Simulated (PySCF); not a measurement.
C2H9FOSi3.
Cartesian coordinates in Å at the GFN2-xTB level; atoms count from 1:
```xyz
16
C2H9FOSi3 angstrom
F     -2.0942    0.0118    1.6403
C     -1.9134   -0.0363    0.2853
Si    -3.5496   -0.1187   -0.6665
C     -0.6673   -0.0214   -0.1724
Si     0.8568    0.0633    0.9301
O      2.1159    0.0608   -0.0928
Si     3.6393    0.0798   -0.6334
H     -4.3322    1.0728   -0.3361
H     -3.2189   -0.1658   -2.0900
H     -4.2682   -1.3206   -0.2420
H     -0.5493   -0.0598   -1.2450
H      0.9030    1.3107    1.6935
H      0.9709   -1.1205    1.7822
H      4.3255   -1.0885   -0.0851
H      4.2612    1.3221   -0.1789
H      3.5127    0.0192   -2.0875
```

Computed with TDDFT PBE0/def2-SVPD, vertical, gas phase, core orbitals frozen in the response (PySCF 2.14.0, density-fitted response routines). GFN2-xTB frequencies show an imaginary mode (35i cm⁻¹), so this geometry is no minimum at that level.

Transition dipole moments from the ground state, in atomic units and in the frame of the coordinates above (overall signs are arbitrary), for the states with f of 0.002 or more among the lowest 7:

| state | E (eV) | μx | μy | μz |
| --- | --- | --- | --- | --- |
| S2 | 6.429 | 1.648 | 0.054 | 0.252 |
| S3 | 6.688 | -0.001 | -0.113 | 0.003 |
| S5 | 6.922 | -0.835 | -0.015 | 0.201 |
| S7 | 7.223 | 0.005 | -0.134 | 0.004 |

Work out the oscillator strengths.

f = (2/3) ΔE |μ|² with ΔE in hartree (27.2114 eV).

```
state  |μ|² (au)  |μ| (D)      f
   S2      2.782     4.24  0.438
   S3      0.013     0.29  0.002
   S5      0.737     2.18  0.125
   S7      0.018     0.34  0.003
```

Label these states by symmetry in Cs.

From a totally symmetric ground state, an allowed state transforms like the component of the dipole operator along its μ. Polarised normal to the mirror plane, so A″: S3 and S7. Polarised in the mirror plane, so A′: S2 and S5.

Which bond between heavy atoms lies closest to the direction of the S2 transition dipole?

C2–Si3, at 21° from it; next C4–Si5 at 27°.

What angle do the transition dipoles of S2 and S5 make?

|cos θ| = |μa·μb| / (|μa| |μb|) = 0.93, so θ ≈ 22° (taken between 0 and 90°, since the signs are arbitrary).

What peak molar absorption coefficient would the strongest computed level give as a lone Gaussian band 0.5 eV wide at half height?

ε(max) = 2.175×10⁸ f / FWHM, with the width in cm⁻¹. S2: 2.175×10⁸ × 0.4382 / 4033 ≈ 24000 L mol⁻¹ cm⁻¹.

Time: 53 s; peak memory 0.92 GiB. Hardware: Arm Neoverse V2, one thread, on a shared host.

One conformer stands for the species.
